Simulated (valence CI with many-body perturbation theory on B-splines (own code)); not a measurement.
## Ds LXXII: E2, M1 decay

Level of theory: valence CI with perturbative core correlation (CI+MBPT): three valence electrons over a frozen Dirac-Fock core [Kr], a basis of 9 s, 9 p, 10 d, 8 f, 5 g, 3 h, 1 i functions for each j, with the one-electron correlation potential Σ1 (screened to all orders), the two-electron term Σ2, the three-electron term Σ3, Breit, model QED; selected single and double excitations, second order for the rest (own B-spline code, finite nucleus).

No measured spectrum was set against this ion. As an estimate, large intervals hold to a few tenths of a per cent, small ones and those within an open d or f shell to about a per cent. The list stops below the first excitations out of the core. Only levels of the ground parity were solved; by the run's estimate the other parity begins above the list, which can be wrong where configurations are misplaced.

Lines 1 to 9 of 9 in falling wavelength, among levels below 243.90 eV, chosen from the decays that carry over 1 % of a level's rate. Wavelengths and rates use the calculated energies. Electric multipoles are in the length gauge, E1 and E2 with the static RPA response of the core. Weak lines are less certain than strong ones. Lines between different terms over intervals too small for the method are left out, as are lines whose strength nearly cancels. The highest levels of a list are the least certain. Branching is blank where the lifetime is uncertain.

Levels are named by their leading jj configuration (3d3/2^4 stands for four electrons in 3d with j = 3/2), which in mixed levels can hold well under half, so a name can repeat and another be missing. Letters in brackets count levels of one name in rising energy.

```csv
λ vac (Å),Upper,Lower,Type,A (s⁻¹),Branch %
1800,(4d3/2^2 4d5/2) J=9/2,(4d3/2^2 4d5/2) J=5/2 [a],E2,1.82e-04,
1659,(4d3/2^2 4d5/2) J=7/2,(4d3/2^2 4d5/2) J=5/2 [a],M1,1.94e+03,3.3
88.34,(4d3/2^2 4d5/2) J=5/2 [a],(4d3/2^3) J=3/2,M1,3.00e+07,100.0
86.14,(4d3/2^2 4d5/2) J=3/2,(4d3/2^3) J=3/2,M1,2.32e+07,99.9
83.88,(4d3/2^2 4d5/2) J=7/2,(4d3/2^3) J=3/2,E2,5.67e+04,96.7
83.86,(4d3/2^2 4d5/2) J=1/2,(4d3/2^3) J=3/2,M1,8.45e+06,98.5
83.86,(4d3/2^2 4d5/2) J=1/2,(4d3/2^3) J=3/2,E2,1.31e+05,1.5
75.29,(4d3/2^2 4d5/2) J=5/2 [b],(4d3/2^3) J=3/2,M1,1.64e+06,96.2
75.29,(4d3/2^2 4d5/2) J=5/2 [b],(4d3/2^3) J=3/2,E2,5.03e+04,3.0
```

The run behind this took 55 s of wall time on one thread of Arm Neoverse V1. The host was shared, so the time is rough.
